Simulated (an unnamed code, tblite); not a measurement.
Removing and adding an electron: [Mn(bpy)2]2+ (C20H16MnN4²⁺). Charge 2, multiplicity 6. Geometry: r2SCAN-D4/def2-SVP. The unnamed code, gas phase; energy differences of separate SCF runs; the oxidised species is a septet (the quintet lies 0.01 eV higher at PBE0-D4/def2-TZVP); the reduced species is a quintet (the septet lies 0.17 eV higher at PBE0-D4/def2-TZVP).

```xyz
41

Mn   -0.0017    0.0006   -0.0012
N     1.0574   -1.5467   -0.9566
C     2.3421   -1.4949   -1.3547
C     2.9730   -2.5642   -1.9848
C     2.2363   -3.7295   -2.2080
C     0.9035   -3.7865   -1.7960
C     0.3287   -2.6762   -1.1675
C    -1.0774   -2.6442   -0.6957
C    -1.9588   -3.7225   -0.8326
C    -3.2669   -3.6054   -0.3586
C    -3.6727   -2.4129    0.2444
C    -2.7473   -1.3780    0.3496
N    -1.4856   -1.4878   -0.1063
H     2.8815   -0.5616   -1.1599
H     4.0179   -2.4798   -2.2918
H     2.6944   -4.5918   -2.7001
H     0.3234   -4.6941   -1.9677
H    -1.6362   -4.6517   -1.3040
H    -3.9630   -4.4423   -0.4608
H    -4.6870   -2.2816    0.6281
H    -3.0223   -0.4253    0.8150
N    -0.1700    1.9907   -0.6646
C    -0.5645    2.3835   -1.8902
C    -0.6499    3.7247   -2.2536
C    -0.3112    4.6911   -1.3039
C     0.0983    4.2869   -0.0318
C     0.1627    2.9220    0.2699
C     0.5859    2.3989    1.5919
C     0.9601    3.2217    2.6602
C     1.3447    2.6432    3.8714
C     1.3489    1.2521    3.9952
C     0.9659    0.4901    2.8946
N     0.5948    1.0449    1.7258
H    -0.8202    1.5921   -2.6030
H    -0.9751    3.9998   -3.2595
H    -0.3647    5.7552   -1.5494
H     0.3638    5.0373    0.7140
H     0.9549    4.3075    2.5578
H     1.6388    3.2775    4.7119
H     1.6430    0.7609    4.9255
H     0.9545   -0.6039    2.9468
```

The xTB rows come from tblite. Single mean-field runs in def2-TZVP are fitted with def2-universal-jkfit. HOMO above LUMO, or a gap near zero within one spin, warns that the state may not be the lowest or that an electron is smeared out. At PBE0-D4/def2-TZVP a quintet of charge 3 lies 0.62 eV below the septet, each at its own geometry.

(1) Estimate orbital energies and vertical ionisation energies and electron affinities at: GFN1-xTB; GFN2-xTB; PBE-D4/def2-TZVP; r2SCAN-D4/def2-TZVP; PBE0-D4/def2-TZVP.

Answers

(1) 
```
              level  −HOMO (eV)  vertical IE (eV)  −LUMO (eV)  vertical EA (eV)  HOMO–LUMO gap (eV)  IE − EA (eV)                                                                          remarks
           GFN1-xTB           –             20.02           –             15.26                   –          4.76                                                                                –
           GFN2-xTB           –             19.29           –             14.25                   –          5.04                                                                                –
   PBE-D4/def2-TZVP       12.53             14.24        9.53                 –                2.99             –  gap within one spin near zero (+3 septet), lower spin may lie lower (+3 septet)
r2SCAN-D4/def2-TZVP       12.65             14.28        9.31                 –                3.35             –  gap within one spin near zero (+3 septet), lower spin may lie lower (+3 septet)
  PBE0-D4/def2-TZVP       13.37             14.57        8.56                 –                4.81             –                                                                                –
```

Run but left out: PBE-D4/def2-TZVP, r2SCAN-D4/def2-TZVP, PBE0-D4/def2-TZVP, BHLYP-D4/def2-TZVP, B2PLYP/def2-TZVP, PBE-QIDH/def2-TZVP (charge +1 quintet: ⟨S²⟩ 6.66 to 7.01, where a pure state has 6.00).   HOMO and LUMO are the levels of the spin that leaves or enters (xTB has no such levels and no spin-polarisation term). Other spin states of the ions may lie lower, which would lower the ionisation energy or raise the affinity. Raw xTB energy differences between charge states are shifted by several eV; the methods need an empirical correction for them.

Wall times with 41 atoms in the input: PBE-D4/def2-TZVP single point in the unnamed code (2 runs), 11 to 12 s each on one NVIDIA H100 GPU, with 2 threads; r2SCAN-D4/def2-TZVP single point in the unnamed code (2 runs), 11 to 12 s each on one NVIDIA H100 GPU, with 2 threads; PBE0-D4/def2-TZVP single point in the unnamed code (2 runs), 13 to 14 s each on one NVIDIA H100 GPU, with 2 threads. They ran on 2 threads of AMD EPYC 7R13, plus one NVIDIA H100 GPU. The times give a sense of scale, and aren't a controlled comparison. The hosts and some GPUs were shared, so the times are rough. The unnamed code was a development build.
